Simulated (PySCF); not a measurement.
Screening by computed properties: pick the candidate that meets the target.

Each SMILES stands for a single optimised conformer of the isolated species, non-relativistic unless stated; the electronic structure was computed with PySCF and density fitting.

Dipoles, sizes and rotational constants follow the conformer. The torsions of the flexible species, by atom-mapped SMILES:
- `[CH2:1]=[N:2][SiH2:3][C@H:4]([CH3:5])[CH2:6][CH:7]([F:8])[F:9]`: C1–N2–Si3–C4 -113°, N2–Si3–C4–C5 60°, Si3–C4–C6–C7 64°, C4–C6–C7–F8 -165°
- `[CH3:1][C:2](=[S:3])[C@H:4]([CH3:5])[C:6](=[O:7])[CH2:8][SiH3:9]`: C1–C2–C4–C5 38°, C2–C4–C6–O7 85°, C4–C6–C8–Si9 -86°
- `[F:1][C@H:2]([Cl:3])[SiH2:4][CH2:5][CH:6]1[CH2:7][CH2:8]1`: F1–C2–Si4–C5 63°, C2–Si4–C5–C6 -172°, Si4–C5–C6–C7 -83°
- `[CH2:1]=[CH:2][CH2:3][CH2:4][SiH2:5][C@@H:6]([F:7])[Cl:8]`: C1–C2–C3–C4 -117°, C2–C3–C4–Si5 63°, C3–C4–Si5–C6 59°, C4–Si5–C6–F7 -69°
- `[CH3:1][C:2](=[S:3])[C@@H:4]1[CH2:5][C@@H:6]1[O:7][SiH3:8]`: C1–C2–C4–C5 17°, C5–C6–O7–Si8 -158°
- `[CH:1]#[C:2][CH2:3][C@H:4]([CH2:5][C:6]#[C:7][CH3:8])[NH:9][SiH3:10]`: C2–C3–C4–C5 -174°, C3–C4–C5–C6 63°, C3–C4–N9–Si10 43°
- `[O:1]=[C:2]([OH:3])[C:4]#[C:5][SiH2:6][N:7]([SiH3:8])[SiH3:9]`: C5–Si6–N7–Si8 -45°, H–O3–C2–O1 0°

Question: Wanted: HOMO energy between -7.7 eV and -7 eV (PBE0/pcSseg-1) and dipole moment below 3.1 D (PBE0/pcSseg-1), at GFN2-xTB geometries. Which candidate meets both?
A. `C=N[SiH2][C@H](C)CC(F)F`
B. `F[C@H](Cl)[SiH2]CC1CC1`
C. `CC(=S)[C@@H]1C[C@@H]1O[SiH3]`
D. `CC([C@@H](C(C[SiH3])=O)C)=S`
E. `C=CCC[SiH2][C@@H](F)Cl`

Answer: E. Computed values:
```
                     species  HOMO energy  dipole moment
      F[C@H](Cl)[SiH2]CC1CC1     -7.82 eV         2.09 D
      C=CCC[SiH2][C@@H](F)Cl     -7.51 eV         1.90 D
     C=N[SiH2][C@H](C)CC(F)F     -7.23 eV         3.36 D
 CC([C@@H](C(C[SiH3])=O)C)=S     -6.45 eV         1.69 D
CC(=S)[C@@H]1C[C@@H]1O[SiH3]     -6.11 eV         2.92 D
```

Question: Wanted: smallest rotational constant above 0.5 GHz (GFN2-xTB) and HOMO–LUMO gap above 5 eV (PBE0/pcSseg-1), at GFN2-xTB geometries. Which candidate meets both?
A. `O=C(O)C#C[SiH2]N([SiH3])[SiH3]`
B. `CC(=S)[C@H](C)C(=O)C[SiH3]`
C. `C=N[SiH2][C@H](C)CC(F)F`
D. `C#CC[C@H](CC#CC)N[SiH3]`

Answer: C. Computed values:
| species | smallest rotational constant | HOMO–LUMO gap |
| --- | --- | --- |
| O=C(O)C#C[SiH2]N([SiH3])[SiH3] | 0.349 GHz | 5.94 eV |
| C#CC[C@H](CC#CC)N[SiH3] | 0.452 GHz | 7.28 eV |
| CC(=S)[C@H](C)C(=O)C[SiH3] | 0.624 GHz | 4.16 eV |
| C=N[SiH2][C@H](C)CC(F)F | 0.799 GHz | 6.10 eV |

Time and hardware: 7 timed runs behind this (PBE0/pcSseg-1 NMR shielding; inputs of 18 to 23 atoms) took 34 s to 3.7 min of wall time each (median 77 s), on one thread of various Arm Neoverse and Intel Xeon processors. The hosts were shared with other jobs, which can slow a run.
